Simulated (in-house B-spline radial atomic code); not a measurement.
Values are calculated unless marked as measured or tabulated.
Extrapolating the RPA correlation energy in partial waves: Es6+

All-electron RPA on r2SCAN orbitals from a B-spline radial code for spherical atoms, scalar-relativistic (spin-free one-electron X2C), finite nucleus, configuration [Rn] 5f7, highest spin. Without the two-electron picture change, the correlation of inner shells comes somewhat too large for so heavy an element. With empty states up to angular momentum L the sums are:

```csv
L,E_c(L) (hartree)
5,-7.392546
6,-7.928500
7,-8.218206
8,-8.384715
9,-8.483372
```

For large l each further wave adds A/(l + 1/2)⁴, because the basis must build the cusp where two electrons meet.

Estimate the limit from L = 8 and L = 9.

Wave 9 adds -0.098657, against a sum of (l + 1/2)⁻⁴ of 1.22774e-04, so A = -803.57. The sum over l > 9 is ζ(4, 10.5) = 3.3168e-04, close to 1/(3 × 10³) = 3.3333e-04. The tail is -0.266528 and the limit -8.74990 hartree.

How good is the estimate?

A run to L = 11 sums to -8.58361 and extrapolates to -8.71521 hartree, 14.46 millihartree from the run before, so it has not settled and is itself too deep. The estimate differs from that by -34.69 millihartree, while the bare sum at L = 9 misses 231.8 millihartree (2.7 %).

Timing: 7 timed runs behind this took 9.7 to 18 s of wall time each (median 14 s), on one thread (processor not recorded).
